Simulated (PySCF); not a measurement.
PySCF input file for Si(H)(Cl)(Me)(NH2) (CH6ClNSi), SMILES Cl[SiH](C)N, PBE/def2-TZVP. Geometry: B3LYP-D3(BJ)/def2-SVP. The values are those of a single conformer.

```python
import numpy as np
from pyscf import gto, scf, dft, lo
from pyscf.data import radii
from pyscf.prop.polarizability import rks as pol

mol = gto.M(
    atom='''
    Si   -0.25255634   -0.04351582    0.50600005
    C     1.22682637   -1.03720747    1.06365593
    N    -1.53354993   -1.11020786    0.07193557
    Cl    0.40421504    1.18059652   -1.08004762
    H    -0.77417630    0.88639560    1.53846434
    H     0.96958766   -1.66109237    1.93425536
    H     1.57570410   -1.69657439    0.25235142
    H     2.06144386   -0.37327276    1.33628447
    H    -1.33951142   -1.89337602   -0.54667453
    H    -2.45502375   -0.72829960   -0.12335701
    ''',
    basis='def2-TZVP',
    charge=0,
    spin=0,
    max_memory=1600,
    verbose=4,
)
mf = dft.RKS(mol, xc='pbe').density_fit(auxbasis='def2-universal-jkfit')
mf.grids.level = 3
mf.conv_tol = 1e-10
mf.max_cycle = 100
mf.kernel()
mf.analyze()

# [left out here: the lines that compute and print the populations, bond orders and multipoles]
```

Program output:

```
PySCF version 2.14.0

[INPUT] verbose = 4
[INPUT] num. atoms = 10
[INPUT] num. electrons = 50
[INPUT] charge = 0
[INPUT] spin (= nelec alpha-beta = 2S) = 0
[INPUT] symmetry False subgroup None
[INPUT] Mole.unit = angstrom
[INPUT] Symbol           X                Y                Z      unit          X                Y                Z       unit  Magmom
[INPUT]  1 Si    -0.252556340000  -0.043515820000   0.506000050000 AA   -0.477262313623  -0.082232981886   0.956201513516 Bohr   0.0
[INPUT]  2 C      1.226826370000  -1.037207470000   1.063655930000 AA    2.318365841694  -1.960038052653   2.010018398470 Bohr   0.0
[INPUT]  3 N     -1.533549930000  -1.110207860000   0.071935570000 AA   -2.897989366046  -2.097988796739   0.135938525914 Bohr   0.0
[INPUT]  4 Cl     0.404215040000   1.180596520000  -1.080047620000 AA    0.763855721030   2.231004086415  -2.040994203288 Bohr   0.0
[INPUT]  5 H     -0.774176300000   0.886395600000   1.538464340000 AA   -1.462981179129   1.675044922020   2.907276255010 Bohr   0.0
[INPUT]  6 H      0.969587660000  -1.661092370000   1.934255360000 AA    1.832255131158  -3.139009646905   3.655212885372 Bohr   0.0
[INPUT]  7 H      1.575704100000  -1.696574390000   0.252351420000 AA    2.977649202354  -3.206060947051   0.476875070945 Bohr   0.0
[INPUT]  8 H      2.061443860000  -0.373272760000   1.336284470000 AA    3.895564316566  -0.705383286161   2.525211672810 Bohr   0.0
[INPUT]  9 H     -1.339511420000  -1.893376020000  -0.546674530000 AA   -2.531309724527  -3.577962128619  -1.033065140975 Bohr   0.0
[INPUT] 10 H     -2.455023750000  -0.728299600000  -0.123357010000 AA   -4.639322516803  -1.376286780630  -0.233110964445 Bohr   0.0

nuclear repulsion = 220.015554696597
number of shells = 72
number of NR pGTOs = 266
number of NR cGTOs = 172
basis = def2-TZVP
ecp = {}


******** <class 'pyscf.df.df_jk.DFRKS'> ********
method = DFRKS
initial guess = minao
damping factor = 0
level_shift factor = 0
DIIS = <class 'pyscf.scf.diis.CDIIS'>
[...]
MO #98  energy= 1.71496342216612   occ= 0
MO #99  energy= 1.75822263543187   occ= 0
MO #100 energy= 1.78446733945686   occ= 0
MO #101 energy= 1.81173485432583   occ= 0
MO #102 energy= 1.82351365618341   occ= 0
MO #103 energy= 1.83316983727634   occ= 0
MO #104 energy= 1.86031185779091   occ= 0
MO #105 energy= 1.8694172741061    occ= 0
MO #106 energy= 1.88392095617956   occ= 0
MO #107 energy= 1.94409127015303   occ= 0
MO #108 energy= 1.95871892112589   occ= 0
MO #109 energy= 1.97299165427538   occ= 0
MO #110 energy= 2.01227287240487   occ= 0
MO #111 energy= 2.0233465044665    occ= 0
MO #112 energy= 2.03970628826045   occ= 0
MO #113 energy= 2.08420832586358   occ= 0
MO #114 energy= 2.09388357235723   occ= 0
MO #115 energy= 2.15892413716975   occ= 0
MO #116 energy= 2.17886886352917   occ= 0
MO #117 energy= 2.19153865070608   occ= 0
MO #118 energy= 2.21533705599556   occ= 0
MO #119 energy= 2.23368119147788   occ= 0
MO #120 energy= 2.25112355138249   occ= 0
MO #121 energy= 2.25859822539195   occ= 0
MO #122 energy= 2.28282363452799   occ= 0
MO #123 energy= 2.31806327590393   occ= 0
MO #124 energy= 2.33306778591602   occ= 0
MO #125 energy= 2.36584785842482   occ= 0
MO #126 energy= 2.41264760142245   occ= 0
MO #127 energy= 2.44765005340302   occ= 0
MO #128 energy= 2.48101856404604   occ= 0
MO #129 energy= 2.49687798952984   occ= 0
MO #130 energy= 2.51725099301801   occ= 0
MO #131 energy= 2.54153345182524   occ= 0
MO #132 energy= 2.59532410821162   occ= 0
MO #133 energy= 2.6703009132524    occ= 0
MO #134 energy= 2.75592084035224   occ= 0
MO #135 energy= 2.79168887387476   occ= 0
MO #136 energy= 2.83805670112774   occ= 0
MO #137 energy= 3.01241319541489   occ= 0
MO #138 energy= 3.05052604382612   occ= 0
MO #139 energy= 3.07806202695253   occ= 0
MO #140 energy= 3.13469378653167   occ= 0
MO #141 energy= 3.18809865065539   occ= 0
MO #142 energy= 3.23696190893924   occ= 0
MO #143 energy= 3.26707035760302   occ= 0
MO #144 energy= 3.31724039458554   occ= 0
MO #145 energy= 3.46577896436213   occ= 0
MO #146 energy= 3.48568169433874   occ= 0
MO #147 energy= 3.50015952109563   occ= 0
MO #148 energy= 4.01286293654366   occ= 0
MO #149 energy= 4.03582410643085   occ= 0
MO #150 energy= 4.12074825498197   occ= 0
MO #151 energy= 4.13302408644344   occ= 0
MO #152 energy= 4.17673584140659   occ= 0
MO #153 energy= 4.22020469584575   occ= 0
MO #154 energy= 4.26766378926703   occ= 0
MO #155 energy= 4.32637939259689   occ= 0
MO #156 energy= 4.60310319540762   occ= 0
MO #157 energy= 4.6267193008349    occ= 0
MO #158 energy= 4.74229405837763   occ= 0
MO #159 energy= 4.9025095039141    occ= 0
MO #160 energy= 4.92951774097931   occ= 0
MO #161 energy= 5.19113216465804   occ= 0
MO #162 energy= 5.53570760974436   occ= 0
MO #163 energy= 6.08953456643478   occ= 0
MO #164 energy= 6.27659234626273   occ= 0
MO #165 energy= 6.5030449220436    occ= 0
MO #166 energy= 10.577757325972    occ= 0
MO #167 energy= 10.584697215595    occ= 0
MO #168 energy= 10.7518062994468   occ= 0
MO #169 energy= 11.4620745965793   occ= 0
MO #170 energy= 21.9023070589944   occ= 0
MO #171 energy= 24.7435002045881   occ= 0
MO #172 energy= 31.3683994803125   occ= 0
 ** Mulliken pop on meta-lowdin orthogonal AOs  **
 ** Mulliken pop  **
pop of  0 Si 1s           1.99998
pop of  0 Si 2s           1.99958
pop of  0 Si 3s           0.99685
pop of  0 Si 4s           0.00511
pop of  0 Si 5s           0.00034
pop of  0 Si 2px          1.99980
pop of  0 Si 2py          1.99979
pop of  0 Si 2pz          1.99979
pop of  0 Si 3px          0.65795
pop of  0 Si 3py          0.68575
pop of  0 Si 3pz          0.69034
pop of  0 Si 4px          0.00805
pop of  0 Si 4py          0.01060
pop of  0 Si 4pz          0.01167
pop of  0 Si 5px          0.00136
pop of  0 Si 5py          0.00099
pop of  0 Si 5pz          0.00047
pop of  0 Si 6px          0.00019
pop of  0 Si 6py          0.00013
pop of  0 Si 6pz          0.00008
pop of  0 Si 3dxy         0.00962
pop of  0 Si 3dyz         0.01191
pop of  0 Si 3dz^2        0.01019
pop of  0 Si 3dxz         0.01305
pop of  0 Si 3dx2-y2      0.00515
pop of  0 Si 4dxy         0.00302
pop of  0 Si 4dyz         0.00321
pop of  0 Si 4dz^2        0.00098
pop of  0 Si 4dxz         0.00157
pop of  0 Si 4dx2-y2      0.00166
pop of  0 Si 4f-3         0.00051
pop of  0 Si 4f-2         0.00133
pop of  0 Si 4f-1         0.00099
pop of  0 Si 4f+0         0.00037
pop of  0 Si 4f+1         0.00031
pop of  0 Si 4f+2         0.00026
pop of  0 Si 4f+3         0.00035
pop of  1 C 1s            1.99985
pop of  1 C 2s            1.08771
pop of  1 C 3s            0.00176
pop of  1 C 4s            0.00280
pop of  1 C 5s            0.00022
pop of  1 C 2px           1.19521
pop of  1 C 2py           1.16284
pop of  1 C 2pz           1.14639
pop of  1 C 3px           0.00177
pop of  1 C 3py           0.00193
pop of  1 C 3pz           0.00201
pop of  1 C 4px           0.00044
pop of  1 C 4py           0.00030
pop of  1 C 4pz           0.00029
pop of  1 C 3dxy          0.00133
pop of  1 C 3dyz          0.00093
pop of  1 C 3dz^2         0.00083
pop of  1 C 3dxz          0.00056
pop of  1 C 3dx2-y2       0.00040
pop of  1 C 4dxy          0.00033
pop of  1 C 4dyz          0.00038
pop of  1 C 4dz^2         0.00017
pop of  1 C 4dxz          0.00026
pop of  1 C 4dx2-y2       0.00033
pop of  1 C 4f-3          0.00052
pop of  1 C 4f-2          0.00083
pop of  1 C 4f-1          0.00085
pop of  1 C 4f+0          0.00003
pop of  1 C 4f+1          0.00004
pop of  1 C 4f+2          0.00005
pop of  1 C 4f+3          0.00005
pop of  2 N 1s            1.99989
pop of  2 N 2s            1.34362
pop of  2 N 3s            0.00222
pop of  2 N 4s            0.00209
pop of  2 N 5s            0.00014
pop of  2 N 2px           1.30730
pop of  2 N 2py           1.38698
pop of  2 N 2pz           1.62597
pop of  2 N 3px           0.00264
pop of  2 N 3py           0.00727
pop of  2 N 3pz           0.01680
pop of  2 N 4px           0.00077
pop of  2 N 4py           0.00086
pop of  2 N 4pz           0.00085
pop of  2 N 3dxy          0.00163
pop of  2 N 3dyz          0.00229
pop of  2 N 3dz^2         0.00164
pop of  2 N 3dxz          0.00101
pop of  2 N 3dx2-y2       0.00018
pop of  2 N 4dxy          0.00011
pop of  2 N 4dyz          0.00018
pop of  2 N 4dz^2         0.00019
pop of  2 N 4dxz          0.00012
pop of  2 N 4dx2-y2       0.00032
pop of  2 N 4f-3          0.00046
pop of  2 N 4f-2          0.00030
pop of  2 N 4f-1          0.00040
pop of  2 N 4f+0          0.00030
pop of  2 N 4f+1          0.00020
pop of  2 N 4f+2          0.00026
pop of  2 N 4f+3          0.00015
pop of  3 Cl 1s           1.99999
pop of  3 Cl 2s           1.99964
pop of  3 Cl 3s           1.87760
pop of  3 Cl 4s           0.00190
pop of  3 Cl 5s           0.00023
pop of  3 Cl 2px          1.99989
pop of  3 Cl 2py          1.99989
pop of  3 Cl 2pz          1.99988
pop of  3 Cl 3px          1.89476
pop of  3 Cl 3py          1.81605
pop of  3 Cl 3pz          1.72758
pop of  3 Cl 4px          0.00140
pop of  3 Cl 4py          0.00152
pop of  3 Cl 4pz          0.00167
pop of  3 Cl 5px          0.00024
pop of  3 Cl 5py          0.00038
pop of  3 Cl 5pz          0.00044
pop of  3 Cl 6px          0.00014
pop of  3 Cl 6py          0.00013
pop of  3 Cl 6pz          0.00009
pop of  3 Cl 3dxy         0.00208
pop of  3 Cl 3dyz         0.00641
pop of  3 Cl 3dz^2        0.00364
pop of  3 Cl 3dxz         0.00301
pop of  3 Cl 3dx2-y2      0.00157
pop of  3 Cl 4dxy         0.00013
pop of  3 Cl 4dyz         0.00040
pop of  3 Cl 4dz^2        0.00038
pop of  3 Cl 4dxz         0.00022
pop of  3 Cl 4dx2-y2      0.00020
pop of  3 Cl 4f-3         0.00006
pop of  3 Cl 4f-2         0.00031
pop of  3 Cl 4f-1         0.00046
pop of  3 Cl 4f+0         0.00015
pop of  3 Cl 4f+1         0.00017
pop of  3 Cl 4f+2         0.00023
pop of  3 Cl 4f+3         0.00007
pop of  4 H 1s            1.09430
pop of  4 H 2s            0.00365
pop of  4 H 3s            0.00094
pop of  4 H 2px           0.00061
pop of  4 H 2py           0.00181
pop of  4 H 2pz           0.00176
pop of  5 H 1s            0.85352
pop of  5 H 2s            0.00358
pop of  5 H 3s            0.00238
pop of  5 H 2px           0.00013
pop of  5 H 2py           0.00022
pop of  5 H 2pz           0.00035
pop of  6 H 1s            0.85717
pop of  6 H 2s            0.00391
pop of  6 H 3s            0.00240
pop of  6 H 2px           0.00017
pop of  6 H 2py           0.00022
pop of  6 H 2pz           0.00029
pop of  7 H 1s            0.85035
pop of  7 H 2s            0.00383
pop of  7 H 3s            0.00244
pop of  7 H 2px           0.00038
pop of  7 H 2py           0.00023
pop of  7 H 2pz           0.00006
pop of  8 H 1s            0.75102
pop of  8 H 2s            0.00505
pop of  8 H 3s            0.00396
pop of  8 H 2px           0.00022
pop of  8 H 2py           0.00083
pop of  8 H 2pz           0.00127
pop of  9 H 1s            0.74670
pop of  9 H 2s            0.00521
pop of  9 H 3s            0.00400
pop of  9 H 2px           0.00059
pop of  9 H 2py           0.00057
pop of  9 H 2pz           0.00113
 [note: PySCF takes these on meta-Lowdin orbitals]
 ** Mulliken atomic charges  **
charge of    0Si =      0.86671
charge of    1C =     -0.61139
charge of    2N =     -0.70716
charge of    3Cl =     -0.34291
charge of    4H =     -0.10308
charge of    5H =      0.13983
charge of    6H =      0.13585
charge of    7H =      0.14271
charge of    8H =      0.23764
charge of    9H =      0.24181
Dipole moment(X, Y, Z, Debye): -0.73241, -1.78591,  0.42291
Mulliken charges [ 0.4506 -0.459  -0.5658 -0.2723 -0.0293  0.1374  0.1329  0.1425  0.2293
  0.2338] spin [0. 0. 0. 0. 0. 0. 0. 0. 0. 0.]
lowdin charges [-0.1519 -0.4581 -0.2463  0.1578 -0.0302  0.1353  0.1352  0.137   0.1603
  0.1609] spin [0. 0. 0. 0. 0. 0. 0. 0. 0. 0.]
meta_lowdin charges [ 0.8667 -0.6114 -0.7072 -0.3429 -0.1031  0.1398  0.1359  0.1427  0.2376
  0.2418] spin [0. 0. 0. 0. 0. 0. 0. 0. 0. 0.]
IAO charges [ 1.0246 -0.7465 -0.8318 -0.3633 -0.132   0.1682  0.1643  0.1715  0.2702
  0.2748] spin [0. 0. 0. 0. 0. 0. 0. 0. 0. 0.]
bond order Si1-C2: Mayer 1.017, Wiberg (Lowdin) 1.236
bond order Si1-N3: Mayer 1.215, Wiberg (Lowdin) 1.573
bond order Si1-Cl4: Mayer 1.118, Wiberg (Lowdin) 1.728
bond order Si1-H5: Mayer 0.933, Wiberg (Lowdin) 0.903
bond order C2-H6: Mayer 0.937, Wiberg (Lowdin) 0.896
bond order C2-H7: Mayer 0.941, Wiberg (Lowdin) 0.895
bond order C2-H8: Mayer 0.943, Wiberg (Lowdin) 0.896
bond order Si1-H9: Mayer 0.025, Wiberg (Lowdin) 0.101
bond order N3-H9: Mayer 0.914, Wiberg (Lowdin) 0.948
bond order Si1-H10: Mayer 0.022, Wiberg (Lowdin) 0.101
bond order N3-H10: Mayer 0.917, Wiberg (Lowdin) 0.949
dipole / D [-0.7324 -1.7859  0.4229] traceless quadrupole (Buckingham) / D A [[ 3.7281 -0.4673  3.8944]
 [-0.4673 -1.0867  4.0897]
 [ 3.8944  4.0897 -2.6414]]
ESP charges [ 0.5932 -0.5687 -0.9284 -0.2563 -0.0748  0.1701  0.1718  0.1452  0.3776
  0.3703]
Isotropic polarizability 58.6654119713
Polarizability anisotropy 1.60082534967
 [note: both in bohr^3. PySCF forms this anisotropy from the diagonal elements alone, so it depends on the orientation; with the off-diagonal elements (xy 1.92, xz -0.30, yz -6.48) the rotation-invariant anisotropy is much larger]
```

Self-consistency was reached.
